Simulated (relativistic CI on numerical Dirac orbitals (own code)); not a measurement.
Line list: Electric-dipole lines, Rf LXXIX

Computed by Dirac-Coulomb-Breit CI, separate exchange-only KLI orbitals for each configuration, model QED (radiative potential, 1s self-energy scaled to tabulated hydrogen-like ionisation energies), unscaled Slater integrals (own radial code, finite nucleus).

CI space (outside the closed core [Ne]): 3s²3p⁶3d⁸, 3s²3p⁵3d⁹, 3s²3p⁴3d¹⁰, 3s3p⁶3d⁹, 3p⁶3d¹⁰, 3s3p⁵3d¹⁰, 3s²3p⁶3d⁷4s, 3s²3p⁶3d⁷4p, 3s²3p⁴3d⁹4s, 3s²3p⁶3d⁷4d, 3s²3p⁵3d⁸4s, 3s²3p⁶3d⁷4f, 3s²3p⁴3d⁹4p, 3s²3p⁶3d⁶4s², 3s²3p⁵3d⁸4p, 3s²3p⁴3d⁹4d. Levels of other configurations are missing.

```tsv
λ vac (Å)	Lower	Upper	A (s⁻¹)	log gf	S velocity/length
2.7052	3s²3p⁶3d⁸ ³F4 [1]	3s²3p⁵3d⁸4s ³D°3 [130]	7.46e+13	-0.24	0.94
2.7320	3s²3p⁶3d⁸ ³F4 [1]	3s²3p⁵3d⁸4s ³F°4 [123]	6.58e+13	-0.18	0.95
2.7467	3s²3p⁶3d⁸ ¹D2 [2]	3s²3p⁵3d⁸4s ¹F°3 [119]	9.86e+13	-0.11	0.95
2.7502	3s²3p⁶3d⁸ ³F4 [1]	3s²3p⁵3d⁸4s ³G°5 [115]	1.21e+14	0.18	0.95
2.7707	3s²3p⁶3d⁸ ³F4 [1]	3s²3p⁶3d⁷4p ³D°3 [97]	6.19e+13	-0.30	0.99
2.7813	3s²3p⁶3d⁸ ³F4 [1]	3s²3p⁶3d⁷4p ³F°4 [95]	8.96e+13	-0.03	0.98
2.7814	3s²3p⁶3d⁸ ¹G4 [6]	3s²3p⁶3d⁷4p ³G°5 [182]	4.91e+13	-0.20	0.97
2.9874	3s²3p⁶3d⁸ ³F4 [1]	3s²3p⁶3d⁷4p ³G°5 [71]	5.76e+13	-0.07	0.98
2.9964	3s²3p⁶3d⁸ ¹G4 [6]	3s²3p⁶3d⁷4p ¹G°4 [111]	6.80e+13	-0.08	0.98
2.9967	3s²3p⁶3d⁸ ³F4 [1]	3s²3p⁶3d⁷4p ⁵D°4 [64]	4.57e+13	-0.26	0.98
5.0924	3s²3p⁶3d⁸ ³F2 [8]	3s²3p⁵3d⁹ ³D°1 [23]	9.02e+13	0.02	0.90
5.1114	3s²3p⁶3d⁸ ³F3 [4]	3s²3p⁵3d⁹ ³F°3 [21]	2.86e+13	-0.11	0.90
5.1228	3s²3p⁵3d⁹ ³F°3 [16]	3s²3p⁴3d¹⁰ ¹D2 [35]	1.08e+14	0.33	0.97
5.1301	3s²3p⁶3d⁸ ³F3 [4]	3s²3p⁵3d⁹ ³P°2 [20]	3.38e+13	-0.18	0.90
5.1562	3s²3p⁶3d⁸ ¹G4 [6]	3s²3p⁵3d⁹ ³F°3 [21]	7.27e+13	0.31	0.89
5.1629	3s²3p⁶3d⁸ ³P2 [5]	3s²3p⁵3d⁹ ³P°2 [20]	3.99e+13	-0.10	0.91
5.2097	3s²3p⁶3d⁸ ³F2 [8]	3s²3p⁵3d⁹ ³F°2 [22]	5.05e+13	0.01	0.91
5.4910	3s²3p⁴3d¹⁰ ³P2 [18]	3s3p⁵3d¹⁰ ¹P°1 [65]	9.71e+13	0.12	0.98
5.4990	3s²3p⁵3d⁹ ¹D°2 [11]	3s3p⁶3d⁹ ¹D2 [25]	4.45e+13	0.00	1.01
5.5082	3s²3p⁵3d⁹ ³F°4 [10]	3s3p⁶3d⁹ ³D3 [24]	7.72e+13	0.39	0.97
5.5670	3s²3p⁵3d⁹ ³F°3 [16]	3s3p⁶3d⁹ ³D2 [27]	5.64e+13	0.12	0.95
5.6103	3s²3p⁵3d⁹ ³D°3 [12]	3s3p⁶3d⁹ ³D3 [24]	3.18e+13	0.02	1.00
5.6323	3s²3p⁴3d¹⁰ ³P2 [18]	3s3p⁵3d¹⁰ ³P°2 [60]	5.73e+13	0.13	0.99
12.751	3s²3p⁶3d⁷4p ³F°4 [36]	3s²3p⁵3d⁸4p ³D3 [161]	1.85e+13	0.50	0.90
12.807	3s²3p⁶3d⁷4p ³G°5 [37]	3s²3p⁵3d⁸4p ³F4 [160]	1.18e+13	0.42	0.84
12.825	3s²3p⁶3d⁷4s ³F4 [29]	3s²3p⁵3d⁸4s ³D°3 [130]	1.01e+13	0.24	0.90
12.851	3s²3p⁶3d⁷4s ⁵F5 [28]	3s²3p⁵3d⁸4s ³F°4 [126]	1.11e+13	0.39	0.89
12.965	3s²3p⁶3d⁸ ³F4 [1]	3s²3p⁵3d⁹ ³D°3 [12]	8.73e+12	0.19	0.78
13.212	3s²3p⁶3d⁸ ³F3 [4]	3s²3p⁵3d⁹ ³D°2 [14]	4.87e+12	-0.20	0.77
13.313	3s²3p⁶3d⁸ ¹G4 [6]	3s²3p⁵3d⁹ ³F°3 [16]	5.34e+12	0.00	0.76
13.329	3s²3p⁶3d⁷4p ³G°5 [37]	3s²3p⁵3d⁸4p ³G5 [153]	1.21e+13	0.55	0.97
13.381	3s²3p⁶3d⁷4p ³F°4 [36]	3s²3p⁵3d⁸4p ³F4 [150]	9.31e+12	0.35	0.97
13.388	3s²3p⁵3d⁹ ³D°3 [12]	3s²3p⁴3d¹⁰ ³P2 [18]	9.35e+12	0.10	0.94
13.445	3s²3p⁶3d⁷4s ⁵F5 [28]	3s²3p⁵3d⁸4s ⁵F°5 [120]	7.76e+12	0.36	1.00
13.527	3s²3p⁶3d⁸ ¹D2 [2]	3s²3p⁵3d⁹ ¹D°2 [11]	4.70e+12	-0.19	0.82
13.545	3s²3p⁶3d⁸ ³F4 [1]	3s²3p⁵3d⁹ ³F°4 [10]	2.05e+12	-0.30	0.78
13.690	3s²3p⁶3d⁷4p ³F°3 [41]	3s²3p⁶3d⁷4d ³G4 [155]	1.12e+13	0.45	1.02
13.712	3s²3p⁶3d⁷4p ³G°5 [37]	3s²3p⁶3d⁷4d ³H6 [144]	1.32e+13	0.68	1.03
14.678	3s²3p⁶3d⁷4s ³F4 [54]	3s²3p⁶3d⁷4p ³G°5 [196]	9.31e+12	0.52	1.05
14.705	3s²3p⁶3d⁷4s ⁵F4 [42]	3s²3p⁶3d⁷4p ⁵G°5 [167]	1.12e+13	0.60	1.05
14.718	3s²3p⁶3d⁷4s ⁵F5 [28]	3s²3p⁶3d⁷4p ⁵G°6 [93]	1.07e+13	0.66	1.05
14.722	3s²3p⁶3d⁷4s ⁵F5 [44]	3s²3p⁶3d⁷4p ⁵G°6 [170]	1.11e+13	0.67	1.06
14.737	3s²3p⁶3d⁷4s ³F4 [29]	3s²3p⁶3d⁷4p ³F°4 [95]	6.20e+12	0.26	1.00
14.747	3s²3p⁶3d⁷4s ³D3 [32]	3s²3p⁶3d⁷4p ³F°4 [103]	8.79e+12	0.41	1.02
14.761	3s²3p⁶3d⁷4s ³H6 [48]	3s²3p⁶3d⁷4p ³I°7 [176]	1.14e+13	0.75	1.07
```

Terms are leading LS components. Brackets give the number of a level in order of energy, since labels repeat. The list gives strong lines, with weight on those to low levels, among the lowest 200 of 1385 levels, so that lines to higher ones, which can be the strongest, are missing. Levels whose partners in the same complex of configurations lie outside the list can be far off, and so can their lines. Rates are taken at the computed energies, electric ones in the length gauge. A velocity-to-length ratio far from 1 marks an uncertain rate.

At this charge energies of transitions that change n are usually good to better than 1 %, and those within a shell (Δn = 0) to a few per cent.

LS names give the leading component of a level, which can be under half, so a name can repeat, a term be missing and a line seem to break the LS rules.

The run behind this took 1.2 s (wall time) on one thread (processor not recorded).
